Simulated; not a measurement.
`C[CH2][Ga]([CH3])[Cl]` + `NBF` → `CNBF` + `C[CH2][GaH][Cl]`  (substitution at a C–Ga bond)

Calculated with an electronic-structure code (gas phase, PBE0-D4/def2-TZVP geometries, no zero-point term in ΔE). CCSD(T)/CBS is the MP2 limit (def2-TZVPP, def2-QZVPP) plus CCSD(T) − MP2 in def2-TZVPP, frozen cores. This one scheme is used for every species. Functionals use def2-TZVPP. B3LYP here is the variant with VWN-RPA as its local correlation; programs differ in this. HSE06 is defined as in plane-wave codes. For Ga outer-core shells are correlated without core-valence functions, which leaves a few kJ/mol of doubt a bond. Scalar relativity is left out up to krypton. One conformer a species, not always the lowest.

```json
{"level": "PBE-D4", "ΔE (kJ/mol)": "70.9", "difference from CCSD(T)/CBS": "-7.3"}
{"level": "revPBE-D4", "ΔE (kJ/mol)": "68.9", "difference from CCSD(T)/CBS": "-9.3"}
{"level": "BLYP-D4", "ΔE (kJ/mol)": "70.1", "difference from CCSD(T)/CBS": "-8.1"}
{"level": "PBE0-D4", "ΔE (kJ/mol)": "71.4", "difference from CCSD(T)/CBS": "-6.8"}
{"level": "B3LYP-D4", "ΔE (kJ/mol)": "70.6", "difference from CCSD(T)/CBS": "-7.6"}
{"level": "r2SCANh-D4", "ΔE (kJ/mol)": "74.2", "difference from CCSD(T)/CBS": "-4.0"}
{"level": "r2SCAN0-D4", "ΔE (kJ/mol)": "74.0", "difference from CCSD(T)/CBS": "-4.2"}
{"level": "HSE06-D4", "ΔE (kJ/mol)": "71.5", "difference from CCSD(T)/CBS": "-6.7"}
{"level": "BHLYP-D4", "ΔE (kJ/mol)": "70.3", "difference from CCSD(T)/CBS": "-7.9"}
{"level": "CAM-B3LYP-D4", "ΔE (kJ/mol)": "68.9", "difference from CCSD(T)/CBS": "-9.3"}
{"level": "ωB97M-V", "ΔE (kJ/mol)": "72.5", "difference from CCSD(T)/CBS": "-5.7"}
{"level": "B2PLYP", "ΔE (kJ/mol)": "72.6", "difference from CCSD(T)/CBS": "-5.6"}
{"level": "PBE-QIDH", "ΔE (kJ/mol)": "74.1", "difference from CCSD(T)/CBS": "-4.1"}
{"level": "PBE", "ΔE (kJ/mol)": "69.3", "difference from CCSD(T)/CBS": "-8.9"}
{"level": "revPBE", "ΔE (kJ/mol)": "69.9", "difference from CCSD(T)/CBS": "-8.3"}
{"level": "BLYP", "ΔE (kJ/mol)": "67.8", "difference from CCSD(T)/CBS": "-10.4"}
{"level": "PBE0", "ΔE (kJ/mol)": "69.7", "difference from CCSD(T)/CBS": "-8.5"}
{"level": "B3LYP", "ΔE (kJ/mol)": "68.1", "difference from CCSD(T)/CBS": "-10.1"}
{"level": "r2SCANh", "ΔE (kJ/mol)": "73.5", "difference from CCSD(T)/CBS": "-4.7"}
{"level": "r2SCAN0", "ΔE (kJ/mol)": "73.2", "difference from CCSD(T)/CBS": "-5.0"}
{"level": "HSE06", "ΔE (kJ/mol)": "69.8", "difference from CCSD(T)/CBS": "-8.4"}
{"level": "BHLYP", "ΔE (kJ/mol)": "67.1", "difference from CCSD(T)/CBS": "-11.1"}
{"level": "CAM-B3LYP", "ΔE (kJ/mol)": "67.0", "difference from CCSD(T)/CBS": "-11.2"}
{"level": "LC-ωPBE", "ΔE (kJ/mol)": "70.4", "difference from CCSD(T)/CBS": "-7.8"}
{"level": "RPA@PBE/def2-TZVPP", "ΔE (kJ/mol)": "69.2", "difference from CCSD(T)/CBS": "-9.0"}
{"level": "HF/def2-SVP", "ΔE (kJ/mol)": "52.3", "difference from CCSD(T)/CBS": "-25.9"}
{"level": "MP2/def2-SVP", "ΔE (kJ/mol)": "64.0", "difference from CCSD(T)/CBS": "-14.2"}
{"level": "CCSD/def2-SVP", "ΔE (kJ/mol)": "56.6", "difference from CCSD(T)/CBS": "-21.6"}
{"level": "CCSD(T)/def2-SVP", "ΔE (kJ/mol)": "56.8", "difference from CCSD(T)/CBS": "-21.4"}
{"level": "HF/def2-TZVPP", "ΔE (kJ/mol)": "61.9", "difference from CCSD(T)/CBS": "-16.3"}
{"level": "MP2/def2-TZVPP", "ΔE (kJ/mol)": "81.8", "difference from CCSD(T)/CBS": "3.6"}
{"level": "SCS-MP2/def2-TZVPP", "ΔE (kJ/mol)": "74.9", "difference from CCSD(T)/CBS": "-3.3"}
{"level": "CCSD/def2-TZVPP", "ΔE (kJ/mol)": "73.8", "difference from CCSD(T)/CBS": "-4.4"}
{"level": "CCSD(T)/def2-TZVPP", "ΔE (kJ/mol)": "75.2", "difference from CCSD(T)/CBS": "-3.0"}
{"level": "HF/def2-QZVPP", "ΔE (kJ/mol)": "61.2", "difference from CCSD(T)/CBS": "-17.0"}
{"level": "MP2/def2-QZVPP", "ΔE (kJ/mol)": "83.2", "difference from CCSD(T)/CBS": "5.0"}
{"level": "SCS-MP2/def2-QZVPP", "ΔE (kJ/mol)": "76.2", "difference from CCSD(T)/CBS": "-2.0"}
{"level": "HF/CBS(def2)", "ΔE (kJ/mol)": "61.0", "difference from CCSD(T)/CBS": "-17.2"}
{"level": "MP2/CBS(def2)", "ΔE (kJ/mol)": "84.7", "difference from CCSD(T)/CBS": "6.5"}
{"level": "CCSD/CBS(def2)", "ΔE (kJ/mol)": "76.8", "difference from CCSD(T)/CBS": "-1.4"}
{"level": "CCSD(T)/CBS", "ΔE (kJ/mol)": "78.2", "difference from CCSD(T)/CBS": "0"}
```

(1) What do rigid-rotor, harmonic-oscillator terms from PBE0-D4/def2-TZVP frequencies (298.15 K, 1 bar) make of the CCSD(T)/CBS value? (Best estimate.)

Largest T1 diagnostic among the species: 0.012.

Results:

(1) The calculation gave: ΔZPE = -1.4 kJ/mol, ΔH = +74.7 kJ/mol, ΔS = -15 J/(mol·K), ΔG = +79.1 kJ/mol. Modes under 50 cm⁻¹ make the entropy rough.

In def2-TZVPP, CCSD(T) changes the Hartree–Fock value by +13.3 kJ/mol (the triples alone add +1.4 kJ/mol) and MP2 changes it by +19.8 kJ/mol. At CCSD(T), def2-SVP lies −21.4 kJ/mol from the extrapolated value and def2-TZVPP −3.0 kJ/mol.

CCSD(T)/CBS has its own doubt, a few kJ/mol and more with outer-core shells, so smaller differences from it don't rank the levels.

Wall times of runs on species here (6 to 13 atoms): HSE06-D4/def2-TZVPP single point, 0.55 s on 2 threads; LC-wPBE/def2-TZVPP single point (3 runs), 2 to 9.5 s each on 2 to 4 threads, plus one NVIDIA H100 GPU for one of the runs; CAM-B3LYP-D4/def2-TZVPP single point (4 runs), 0.55 to 15 s each on 2 to 4 threads, plus one NVIDIA H100 GPU for one of the runs; r2SCANh-D4/def2-TZVPP single point (4 runs), 0.7 to 9.5 s each on 2 to 4 threads, plus one NVIDIA H100 GPU for one of the runs; CCSD(T)/def2-TZVPP single point (4 runs), 3.1 s to 3.9 min each on 2 to 4 threads, plus one NVIDIA H100 GPU for 2 of the runs; PBE0-D4/def2-TZVP vibrational analysis (4 runs), 11 s to 2.8 min each on 2 to 4 threads, plus one NVIDIA H100 GPU for one of the runs. The processor was AMD EPYC 7R13 (where recorded). Some hosts and some GPUs were shared with other jobs. The program was a development build.
